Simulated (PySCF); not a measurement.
## How methods differ on the ionisation energy of Rf(102+)

Rf(102+) 1s2 (1S) → Rf(103+) 1s1 (2S), as a difference of total energies. All numbers are calculated (PySCF 2.14, the non-relativistic Hamiltonian (point nucleus), in an uncontracted even-tempered set (15 s from 430 bohr⁻², ratio 2.2; 7 p from 650 bohr⁻², ratio 2.4; 4 d from 1900 bohr⁻², ratio 2.4; 3 f from 2900 bohr⁻², ratio 2.4; 3 g from 4400 bohr⁻², ratio 2.4)). Correlated levels: nothing frozen; virtual orbitals above 40 to 60 times the deepest correlated orbital energy dropped. The calculations carry no spin-orbit coupling.

```tsv
method	ionisation energy (eV)	difference from reference (eV)
UHF	145393.4	-28871.6
MP2 (all electrons)	145394.6	-28870.4
SCS-MP2 (all electrons)	145394.9	-28870.1
CCSD (all electrons)	145394.6	-28870.4
```

Reference: 174265 ± 9 eV (theoretical estimate listed by NIST; NIST Atomic Spectra Database, ionization energies).

The gap to the reference is mostly relativistic.

With two correlated electrons CCSD is exact in that space.
